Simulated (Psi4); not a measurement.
The Psi4 input:
```
memory 2 GB

molecule {
-1 1
C    -0.02331881    0.51924115   -0.01539977
O     0.03468978   -0.77243926    0.02290917
H    -1.08639489    0.97405626   -0.04951263
H     0.45655976    1.07094605    0.88097598
H     0.62111685    1.14402082   -1.14907271
}

set {
  basis 6-31g*
  reference uhf
  stability_analysis follow
  scf_type pk
}

energy('scf')
print_variables()
```

### Question
What does this run give for the nuclear repulsion energy, total energy, number of basis functions?

### Answer

```json
{
 "nuclear_repulsion_energy": "34.0348 Eh",
 "total_energy": "-114.360272 Ha",
 "number_of_basis_functions": "36"
}
```

A gas-phase anion may not be bound at this level; its values then depend on the basis.
